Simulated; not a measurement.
One start relaxed at several levels (unnamed code in def2-TZVP; correlated levels with the program's default frozen cores; r2SCANh unrestricted, CAM-B3LYP unrestricted, MP2 restricted, CCSD(T) restricted): [CaF]+, multiplicity 1.

```xyz
2

Ca    -0.4777    -0.4690    -0.7311
F      0.4777     0.4690     0.7311
```
Charge +1, spin multiplicity 1.

MP2 started from a stationary point reached with r2SCANh/def2-TZVP; CCSD(T) started from a stationary point reached with r2SCANh/def2-TZVP. Bonds are judged by distance (1.2 times the sum of covalent radii, 1.32 for bridging hydrogen, 1.5 where pieces are held stiffly; atoms across a flat four-ring of two O, N, S or halogen bridges, and doubly bridged s-block atoms, are not joined).

| level | first stationary point | lowering from it (kcal/mol) | final structure | point group | Ca–F bonds (Å) | lowest mode (cm⁻¹) | rough cost (core-s, shared machine) |
|---|---|---|---|---|---|---|---|
| r2SCANh | minimum | 0.0 | same bonds | C∞v | 1.871 | 696 | 40 |
| CAM-B3LYP | minimum | 0.0 | same bonds | C∞v | 1.877 | 692 | 30 |
| MP2 | minimum | 0.0 | same bonds | C∞v | 1.904 | 668 | 40 (from a pre-relaxed start) |
| CCSD(T) | minimum | 0.0 | same bonds | C∞v | … | … | 300 (from a pre-relaxed start) |

Task: Estimate the withheld CCSD(T) entries.

Result: 
- CCSD(T), Ca–F bonds (Å): 1.905
- CCSD(T), lowest mode (cm⁻¹): 669

No other multiplicity that converged ends lower.
r2SCANh, CAM-B3LYP: At the end point <S²> = 0.00.
MP2, CCSD(T): Frozen core orbitals: 6, fewer than the noble-gas cores hold.
